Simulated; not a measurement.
Results of a calculation; reference values are marked as such.
Correlation energies from several functionals, in hartree. Species: He [He]; Bi [Hg] 6p3. Level of theory: non-relativistic Kohn-Sham, PBE, spin-polarised, spherical densities, point nucleus (a radial shooting solver on a logarithmic mesh with Libxc functionals). Every spin shell is full or empty, so the densities are truly spherical. Functionals are evaluated on that one density, not self-consistently.

[
 {"functional": "PW92", "He": "-0.11173", "Bi": "-8.6277"},
 {"functional": "VWN5", "He": "-0.11212", "Bi": "-8.6630"},
 {"functional": "PZ", "He": "-0.11155", "Bi": "-8.6340"},
 {"functional": "Wigner", "He": "-0.095548", "Bi": "-4.4164"},
 {"functional": "Chachiyo", "He": "-0.10869", "Bi": "-8.5332"},
 {"functional": "PW91", "He": "-0.044958", "Bi": "-5.4605"},
 {"functional": "OP (B88)", "He": "-0.051122", "Bi": "-4.3855"},
 {"functional": "TPSS", "He": "-0.042310", "Bi": "-5.0872"},
 {"functional": "SCAN", "He": "-0.037704", "Bi": "-5.1222"},
 {"functional": "r2SCAN", "He": "-0.037704", "Bi": "-5.1400"}
]

Cost: of two timed runs behind this, the shorter took 0.13 s of wall time and the longer 0.47 s, on one thread (processor not recorded).
